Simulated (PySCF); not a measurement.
Choosing a molecule for a target property.

Each SMILES stands for a single optimised conformer of the isolated species, non-relativistic unless stated. Electronic properties by PySCF.

Dipoles, sizes and rotational constants follow the conformer. The torsions of the flexible species, by atom-mapped SMILES:
- `[O:1]=[C:2]([OH:3])[C:4]#[C:5][CH2:6][NH:7][SiH3:8]`: C5–C6–N7–Si8 -148°, H–O3–C2–O1 0°
- `[CH3:1][CH2:2][SiH:3]([NH2:4])[NH2:5]`: C1–C2–Si3–N4 -62°, H–N4–Si3–C2 60°, H–N4–Si3–C2 -74°, H–N5–Si3–C2 -51°, H–N5–Si3–C2 175°
- `[CH3:1][CH2:2][NH:3][SiH2:4][NH2:5]`: C1–C2–N3–Si4 -82°, C2–N3–Si4–N5 -179°, H–N5–Si4–N3 -177°, H–N5–Si4–N3 50°
- `[H]/[N:7]=[CH:6]/[C:5]1=[CH:4][Si@H:3]([O:2][CH3:1])[O:8]1`: C1–O2–Si3–C4 104°, C4–C5–C6–N7 0°

(1) Wanted: electronic spatial extent ⟨r²⟩ about the centre of nuclear charge between 700 bohr² and 900 bohr² (CAM-B3LYP/def2-SVPD) and smallest rotational constant above 1 GHz (GFN2-xTB), at GFN2-xTB geometries. Which candidate meets both?
A. `C=C1/C(CO[SiH2]O1)=N\[H]`
B. `CCN[SiH2]N`
C. `O=C(O)C#CCN[SiH3]`
D. `CC[SiH](N)N`

(2) Wanted: dipole moment above 2 D (CAM-B3LYP/def2-SVPD) and static isotropic polarisability above 75 au (CAM-B3LYP/def2-SVPD), at GFN2-xTB geometries. Which candidate meets both?
A. `[H]/N=C/C1=C[Si@H](OC)O1`
B. `O=C(O)C#CCN[SiH3]`
C. `CC[SiH](N)N`
D. `[H]/N=C1/CO[SiH2]OC1=C`

(3) Wanted: lowest triplet excitation (Tamm–Dancoff) between 3 eV and 4 eV (TDA CAM-B3LYP/def2-SVPD) and HOMO–LUMO gap below 9 eV (CAM-B3LYP/def2-SVPD), at GFN2-xTB geometries. Which candidate meets both?
A. `[H]/N=C/C1=C[Si@H](OC)O1`
B. `[H]/N=C1/CO[SiH2]OC1=C`
C. `CC[SiH](N)N`
D. `O=C(O)C#CCN[SiH3]`
E. `C(C)N[SiH2]N`

## Answers

(1) B. Computed values:
| species | electronic spatial extent ⟨r²⟩ about the centre of nuclear charge | smallest rotational constant |
| --- | --- | --- |
| CC[SiH](N)N | 681 bohr² | 1.987 GHz |
| CCN[SiH2]N | 757 bohr² | 1.757 GHz |
| C=C1/C(CO[SiH2]O1)=N\[H] | 1042 bohr² | 1.131 GHz |
| O=C(O)C#CCN[SiH3] | 2166 bohr² | 0.483 GHz |

(2) B. Computed values:
```csv
species,dipole moment,static isotropic polarisability
CC[SiH](N)N,0.50 D,67.3 au
[H]/N=C1/CO[SiH2]OC1=C,1.51 D,82.1 au
[H]/N=C/C1=C[Si@H](OC)O1,1.71 D,85.1 au
O=C(O)C#CCN[SiH3],2.23 D,91.4 au
```

(3) B. Computed values:
```
                 species  lowest triplet excitation (Tamm–Dancoff)  HOMO–LUMO gap
[H]/N=C/C1=C[Si@H](OC)O1                                   2.69 eV        7.39 eV
  [H]/N=C1/CO[SiH2]OC1=C                                   3.14 eV        8.00 eV
       O=C(O)C#CCN[SiH3]                                   4.52 eV        8.43 eV
            C(C)N[SiH2]N                                   5.96 eV        9.34 eV
             CC[SiH](N)N                                   6.28 eV        9.71 eV
```

Run times: 5 timed runs behind this (TDDFT CAM-B3LYP/def2-SVPD; inputs of 15 atoms) took 47 s to 1.7 min of wall time each (median 63 s), on one thread of various Arm Neoverse and Intel Xeon processors. The hosts were shared with other jobs.
